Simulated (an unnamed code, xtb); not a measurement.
# Isomers of C2H5ClSn in order of energy

3 gas-phase structures of C2H5ClSn, found in a search over its isomers (lower ones may exist). Each was relaxed with GFN2-xTB; where two conformers were screened, the lower at r2SCAN-D4/def2-SVP is listed:

A. `C[C@H](Cl)[SnH]`, a singlet
B. `C[CH2][Sn][Cl]`, a singlet
C. a singlet given by its coordinates

C (Å):

| atom | x (Å) | y (Å) | z (Å) |
| --- | --- | --- | --- |
| C | 0.3872 | -0.3295 | -2.1408 |
| C | -0.2534 | -0.6602 | -0.8124 |
| Cl | 1.2390 | 1.2340 | -1.9547 |
| Sn | -0.5269 | 1.4509 | 0.0568 |
| H | 1.1326 | -1.0461 | -2.4870 |
| H | -0.3563 | -0.1633 | -2.9161 |
| H | 0.4421 | -1.2447 | -0.2054 |
| H | -1.1361 | -1.2763 | -0.9729 |
| H | -1.7860 | 1.8337 | -1.1893 |

Close contacts (Å): C1–C2 1.51, C1–Cl3 1.79, C2–Sn4 2.30, Cl3–Sn4 2.69, C1–H5 1.09, C1–H6 1.09, C2–H7 1.09, C2–H8 1.09, Sn4–H9 1.81.

Task: Estimate their order in r2SCAN-D4/def2-SVP energy at these geometries, lowest first.

Result: Calculated order at r2SCAN-D4/def2-SVP: B (0.0), C (44.8), A (51.4) kcal/mol.

Energies above the lowest of each column, in kcal/mol:

```tsv
structure	GFN2-xTB	HF/STO-3G	r2SCAN-D4/def2-SVP
B	0.0	0.0	0.0
C	32.8	61.7	44.8
A	40.4	68.7	51.4
```

Every level run on B puts it lowest or level with the lowest. Some further structures that were screened fall inside this span and aren't listed. Flexible structures stand in one conformer each, not always the lowest. Frequencies (B3LYP-D3(BJ)/def2-SVP) were run for B alone. Atoms past krypton carry core potentials in the def2 sets, without spin–orbit terms.

Programs: unnamed code, xtb 6.7.1.

Wall times with 9 atoms in the input: unnamed code (10 runs), 0.32 to 80 s each. They ran on 2 threads of Arm Neoverse V2. The hosts were shared with other jobs. The unnamed code was a development build.
